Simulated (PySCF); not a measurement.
Species: C₆H₁₀O.
Bonds: C1–C2, C2–C3, C3–C4 (double), C4–C5, C5–C6, C6–O7, C3–O7. Hydrogens: H8, H9, H10 on C1; H11, H12 on C2; H13 on C4; H14, H15 on C5; H16, H17 on C6.

A PySCF run (density fitting, gas phase, GFN2-xTB geometry) gave HOMO -5.85 eV, LUMO 0.02 eV, dipole 0.86 D.

Problem. Which of these levels was it?
A. PBE0/6-31++G**
B. wB97X-D/MINI
C. PBE0/pcSseg-1
D. PBE0/6-31G-J
E. PBE0/def2-SVPD

Solution. A. It is PBE0/6-31++G**. All candidates on this geometry:

| level and settings | kind | basis functions | SCF cycles | E (Eh) | HOMO (eV) | LUMO (eV) | dipole (D) |
| --- | --- | --- | --- | --- | --- | --- | --- |
| PBE0/6-31++G** | global hybrid | 186 | 14 | -309.5114 | -5.85 | 0.02 | 0.86 |
| PBE0/def2-SVPD | global hybrid | 223 | 14 | -309.2878 | -5.93 | 0.70 | 0.82 |
| PBE0/pcSseg-1 | global hybrid | 169 | 14 | -309.4551 | -5.89 | 1.01 | 0.82 |
| PBE0/6-31G-J | global hybrid | 124 | 14 | -309.4574 | -5.73 | 1.37 | 1.13 |
| wB97X-D/MINI, start guess huckel | range-separated hybrid | 45 | 11 | -307.2892 | -9.40 | 1.38 | 0.60 |

The nearest other candidate, by the summed differences of HOMO and LUMO, is PBE0/def2-SVPD: its HOMO differs by -0.08 eV and its LUMO by +0.68 eV. wB97X-D ran without the empirical dispersion term, which would shift the total energy alone. Cycle counts include a coarse-grid stage where the run had one. All basis functions are spherical, in the Pople sets too.

The values belong to the conformer `[CH3:1][CH2:2][C:3]1=[CH:4][CH2:5][CH2:6][O:7]1`: C1–C2–C3–C4 98°.

Wall-clock times with 17 atoms in the input: TDDFT wB97X-D/MINI, 6.6 s; PBE0/6-31G-J NMR shielding, 15 s; PBE0/pcSseg-1 NMR shielding, 24 s; PBE0/6-31++G** indirect spin-spin coupling, 32 s; TDDFT PBE0/def2-SVPD, 38 s. They ran on one thread of Intel Xeon Platinum 8488C. The times give a sense of scale, and aren't a controlled comparison. The hosts were shared with other jobs, which can slow a run.
